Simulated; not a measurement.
Input (CCSD(T)/aug-cc-pV(D+d)Z): A basis named .json is the Basis Set Exchange file of that set.

Input:
```yaml
crystal:
  periodic: [false, false, false]
  atoms:
    - {symbol: Si, position_ang: [-0.97543268, 0.10959893, 0.19520595]}
    - {symbol: P, position_ang: [1.13449721, -0.18862683, -0.28607200]}
    - {symbol: H, position_ang: [-1.82183741, -0.82343493, -0.62787256]}
    - {symbol: H, position_ang: [-1.62420637, 1.45445963, -0.06147326]}
    - {symbol: H, position_ang: [-1.47167320, -0.15189419, 1.60261794]}
    - {symbol: H, position_ang: [1.55631634, 0.81588701, 0.64492459]}
basis:
  gaussian:
    orbitals: aug-cc-pV_D+d_Z.json
total_charge: -1
magnetization: {spin_polarized: false}
correlation: {method: ccsd_t, electrons: outside_noble_gas}
output: {forces: true}
```

End of the output:

```
mean field evaluation 4: about -17197.8594 eV, gradient 1.9e0 eV
mean field evaluation 8: about -17197.8847 eV, gradient 1.0e-1 eV
mean field evaluation 16: about -17197.8289 eV, gradient 3.4e-1 eV
mean field -17197.88486107 eV, -632.0106114994 hartree, gradient 5.9e-6 eV, S^2 0.000000; 0 other end points of the search recorded, 0 dependent functions left out
10 core orbitals not correlated
reference -17197.88486107 eV, -632.0106114994 hartree; 7, 7 occupied and 83, 83 virtual orbitals, 1005 factors
densities: 0.50 GiB planned
second order -6.97754840 eV of doubles, -0.00000000 eV of singles
coupled cluster: 0.35 GiB planned
cycle   1  -7.80957761 eV  change   -8.3e-1 eV  update   7.8e-2
cycle   2  -8.11218766 eV  change   -3.0e-1 eV  update   2.5e-2
cycle   3  -8.14641566 eV  change   -3.4e-2 eV  update   9.2e-3
cycle   4  -8.14386185 eV  change    2.6e-3 eV  update   3.0e-3
cycle   5  -8.14249537 eV  change    1.4e-3 eV  update   1.1e-3
cycle   6  -8.14226582 eV  change    2.3e-4 eV  update   4.0e-4
cycle   7  -8.14226509 eV  change    7.4e-7 eV  update   1.4e-4
cycle   8  -8.14229899 eV  change   -3.4e-5 eV  update   5.6e-5
cycle   9  -8.14230475 eV  change   -5.8e-6 eV  update   1.9e-5
cycle  10  -8.14229835 eV  change    6.4e-6 eV  update   6.7e-6
cycle  11  -8.14229763 eV  change    7.1e-7 eV  update   2.6e-6
perturbative correction -0.30484721 eV, -0.0112029285 hartree
the calculation of the forces begins
Total energy: -17206.33200592 eV, -632.3210383469 hartree
Atom 0 at    -0.975433     0.109599     0.195206 Å, force    -0.352739     0.056982     0.087338 eV/Å
Atom 1 at     1.134497    -0.188627    -0.286072 Å, force     0.307175    -0.186103    -0.207802 eV/Å
Atom 2 at    -1.821837    -0.823435    -0.627873 Å, force    -0.050250    -0.073478    -0.066323 eV/Å
Atom 3 at    -1.624206     1.454460    -0.061473 Å, force     0.006767     0.080575    -0.031883 eV/Å
Atom 4 at    -1.471673    -0.151894     1.602618 Å, force     0.017070    -0.027927     0.080519 eV/Å
Atom 5 at     1.556316     0.815887     0.644925 Å, force     0.071977     0.149950     0.138150 eV/Å
Dipole moment:    -0.361138     0.110412     0.139684 e Å
```
